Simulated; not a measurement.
Reactions of `[SiH3][SiH2]BC=S`.

Gas-phase electronic energies from the program, PBE0-D4/def2-TZVP geometries. CCSD(T)/CBS is the MP2 limit (def2-TZVPP, def2-QZVPP) plus CCSD(T) − MP2 in def2-TZVPP, frozen cores. This one scheme is used for every species. Each species was taken in one conformer, which may not be the lowest. Close contacts that the SMILES don't draw, and that count in the energies: S···B 2.18 Å in `[SiH3][SiH2]BC=S`; S···B 2.17 Å in `BC=S`.

```
                                                             reaction  MP2/CBS(def2) (eV)  CCSD(T)/CBS(def2) (eV)
      `[SiH3][SiH2]BC=S` + `C[SiH3]` → `[SiH3]B[SiH2][SiH3]` + `CC=S`                0.85                    0.71
`[SiH3][SiH2]BC=S` + `N[SiH](O)S` → `S=CBS` + `N[SiH](O)[SiH2][SiH3]`               -0.09                   -0.16
                  `[SiH3][SiH2]BC=S` + H₂S → `B[SiH2][SiH3]` + `S=CS`                0.55                    0.53
 `[SiH3][SiH2]BC=S` + `[OH][AlH2]` → `[AlH2][O]B[SiH2][SiH3]` + `C=S`               -0.86                   -0.98
              `[SiH3][SiH2]BC=S` + `OBO` → `OBO[SiH2][SiH3]` + `BC=S`               -0.81                   -0.80
      `[SiH3][SiH2]BC=S` + `NB(O)Cl` → `NB(Cl)OC=S` + `B[SiH2][SiH3]`                0.97                    0.88
               `[SiH3][SiH2]BC=S` + CH₃SH → `CSC=S` + `B[SiH2][SiH3]`                0.41                    0.42
            `[SiH3][SiH2]BC=S` + `OBCl` → `[SiH3][SiH2]OBCl` + `BC=S`               -0.76                   -0.74
```

Largest T1 diagnostic: 0.021, for `BC=S`.

Wall times of runs on species here (3 to 14 atoms): PBE0-D4/def2-TZVPP single point (22 runs), 0.25 to 4.9 s each on 2 to 4 threads, plus one NVIDIA H100 GPU for one of the runs; PBE0-D4/def2-TZVP vibrational analysis (16 runs), 2.9 s to 4.3 min each on 2 to 4 threads. They ran on various AMD EPYC, Arm Neoverse and Intel Xeon processors (where recorded). Some hosts and some GPUs were shared, so the times are rough. The program was a development build.
